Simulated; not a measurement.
Reactions of C$_{2}$H$_{6}$F$_{2}$OSi, SMILES `C[SiH](F)OCF`.

Program: an electronic-structure code. Geometries: PBE0-D4/def2-TZVP. ΔE: electronic, gas phase. CCSD(T)/CBS is the MP2 limit (def2-TZVPP, def2-QZVPP) plus CCSD(T) − MP2 in def2-TZVPP, frozen cores. This one scheme is used for every species. One conformer a species, not always the lowest.

Question: Order these by ΔE at CCSD(T)/CBS, lowest first. (Best estimate.)
A. `C[SiH](F)OCF` + NH₃ → `N[SiH](F)OCF` + CH₄
B. `C[SiH](F)OCF` → `OC(F)([SiH3])CF`
C. `C[SiH](F)OCF` + `[OH][AlH2]` → `C[SiH](F)[O][AlH2]` + `OCF`
D. `C[SiH](F)OCF` + `CB[SiH2]C` → `CB[SiH](C)F` + `C[SiH2]OCF`
E. `C[SiH](F)OCF` + H₂S → `C[SiH](F)S` + `OCF`
F. `C[SiH](F)OCF` → `C[Si](F)(F)CO`
G. `C[SiH](F)OCF` → `[CH]F` + `C[SiH](O)F`
H. `C[SiH](F)OCF` → `COCF` + `F[SiH]`

Answer: F (-19.8 kcal/mol), A (-16.5 kcal/mol), C (-7.2 kcal/mol), D (+5.6 kcal/mol), E (+10.2 kcal/mol), G (+83.2 kcal/mol), B (+92.6 kcal/mol), H (+97.2 kcal/mol).

Largest T1 diagnostic: 0.018, for `[CH]F`.

Wall-clock times of runs on species here: CCSD(T)/def2-TZVPP single point (18 runs), 0.3 s to 11 min each. They ran on 2 to 4 threads of various AMD EPYC, Arm Neoverse and Intel Xeon processors (where recorded). Some shared hosts; development build.
